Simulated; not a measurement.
All-electron atom: the fermium ion Fm44+ in [Kr] 4d10 4f10 (the NIST ground configuration). Method: non-relativistic Kohn-Sham, LDA (Slater exchange, Perdew-Wang correlation), spin-unpolarised, spherical densities, point nucleus; relativity is left out, which matters for an element this heavy; computed with a radial shooting solver on a logarithmic mesh with Libxc functionals.

Normalised radial functions P(r) = r R(r), r in bohr:

```
   r/bohr * 4p, o 4f (the largest magnitude, 2.13, reaches the edge; | marks zero, & curves that meet)
0.0007179                             &
0.0008095                             &
0.0009127                             &
 0.001029                             &
  0.00116                             &
 0.001319                             &
 0.001487                             &
 0.001676                             &
  0.00189                             &
 0.002131                             &
 0.002403                             &
 0.002709                             &
 0.003055                             o*
 0.003444                             o*
 0.003883                             o*
 0.004378                             o*
 0.004936                             o*
 0.005566                             o *
 0.006275                             o *
 0.007075                             o *
 0.007978                             o  *
 0.009067                             o   *
  0.01022                             o   *
  0.01153                             o    *
    0.013                             o     *
  0.01465                             o      *
  0.01652                             o       *
  0.01863                             o        *
    0.021                             o         *
  0.02368                             o          *
   0.0267                             o          *
   0.0301                             o           *
  0.03394                             |o         *
  0.03827                             |o         *
  0.04315                             |o       *
  0.04865                             | o    *
  0.05485                             | o*
  0.06234                            *|  o
  0.07029                        *    |   o
  0.07925                   *         |     o
  0.08936                *            |       o
   0.1007             *               |         o
   0.1136             *               |            o
   0.1281              *              |               o
   0.1444                   *         |                 o
   0.1628                         *   |                    o
   0.1836                             |   *                   o
    0.207                             |           *            o
   0.2334                             |                   *     o
   0.2631                             |                        &
   0.2967                             |                       o  *
   0.3345                             |                    o    *
   0.3771                             |                 o    *
   0.4286                             |            o   *
   0.4833                             |         o *
   0.5449                             |     o *
   0.6144                             |   &
   0.6927                             | &
    0.781                             |&
   0.8806                             &
   0.9929                             &
```

4p: eigenvalue -2853.8 eV, 2 radial nodes at r = 0.0609, 0.173 bohr, <r> = 0.314 bohr, 90 % of the charge inside 0.448 bohr. 4f: eigenvalue -2215.0 eV, 0 radial nodes, <r> = 0.279 bohr, 90 % of the charge inside 0.418 bohr.

The run behind this needed 0.09 s of wall time on one thread (processor not recorded).
